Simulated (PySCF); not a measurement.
Computed properties of C7H8, SMILES C1C2C3C2C2C1C32

C7H8, SMILES C1C2C3C2C2C1C32. Geometry optimised at r2SCAN-D4/def2-SVP. The values are those of a single conformer. All values are computed for the isolated molecule unless a solvent is named; none is compared with measurement here.

**Structure.** The optimised structure has C2v symmetry. All 39 harmonic modes at r2SCAN-D4/def2-SVP (PySCF) are real, so it is a minimum. With heavy atoms numbered as in [CH2:1]1[CH:2]2[CH:3]3[CH:4]2[CH:5]2[CH:6]3[CH:7]12, the shortest bond between them is C3–C4 at 1.513 Å and the longest C3–C6 at 1.548 Å.

**Vibrations.** The strongest infrared lines (harmonic, unscaled, degenerate partners summed) lie at 3038 cm⁻¹ (44 km/mol, H 95 %), 787 cm⁻¹ (41 km/mol, C 51 %, H 49 %), 812 cm⁻¹ (28 km/mol, H 69 %, C 31 %). The softest mode is at 397 cm⁻¹ and the zero-point energy is 80.1 kcal/mol.

**Electronic structure.** PBE0/def2-TZVP (PySCF) places the frontier levels at -6.38 and 1.51 eV, a gap of 7.89 eV, and gives a dipole moment of 0.02 D. PBE/def2-TZVP (PySCF) at the same geometry gives -5.20 and 0.68 eV, so its gap is 2.01 eV narrower. An orbital gap is neither the optical nor the fundamental gap.

**Excitations.** TDA-ωB97X/def2-SVPD (PySCF) has S1 at 7.13 eV (174 nm, f = 0.000, dark); the most intense of the 6 singlets computed lies at 8.02 eV (f = 0.00). T1 (TDA) is at 6.54 eV, 0.59 eV under S1. TDA-PBE/def2-SVPD (PySCF) puts S1 at 5.51 eV. No vertical singlet excitation falls in the visible range (under 3.1 eV).

**NMR.** GIAO shifts at PBE0/pcSseg-1 (PySCF) (non-relativistic, atoms alike by connectivity averaged): ¹³C from 19.4 to 37.5 ppm against TMS; ¹H from 1.5 to 2.3 ppm against TMS.

**Solvation.** SMD-M06-2X/def2-SVP (PySCF) gives -1.8 kcal/mol in water, -6.2 kcal/mol in ethanol, -6.4 kcal/mol in cyclohexanone (1 M in both phases, gas-phase geometry); of these solvents cyclohexanone holds the molecule best.
